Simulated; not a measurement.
An input meant for Be(CCH)2 (C₄H₂Be) (charge 0, singlet).

```yaml
crystal:
  periodic: [false, false, false]
  atoms:
    - {symbol: Be, position_ang: [0.000432, 0.005424, 0.000030]}
    - {symbol: C, position_ang: [0.002188, -0.006894, 1.634287]}
    - {symbol: C, position_ang: [0.003411, -0.018596, 2.860865]}
    - {symbol: H, position_ang: [0.005277, -0.028043, 3.937699]}
    - {symbol: C, position_ang: [-0.001330, 0.014262, -1.634249]}
    - {symbol: C, position_ang: [-0.003088, 0.016095, -2.860881]}
    - {symbol: H, position_ang: [-0.006899, 0.017752, -3.937752]}
basis:
  gaussian: {orbitals: "6-31G*"}
hamiltonian: {xc: {name: HF}}
correlation: {method: mp2, frozen_orbitals: {Be: 9}}
```

```sh
$ dft run in.yaml --threads 4 --pin off --events-out ev --progress --plain --max-ram 3916MiB
```

It prints (some lines left out):

```
Functional definition: HF
Error: "frozen_orbitals" has no count for C
```

In this input frozen orbitals are typed for one element alone, and the program wants a count for each (the count typed has to fit that element's core, too). The program refused the input.

Time and hardware: the calculation behind this (7 atoms in its input) lasted 0.05 s of wall time on 4 threads of Arm Neoverse V2. The host was shared, so the time is rough. The program was a development build.
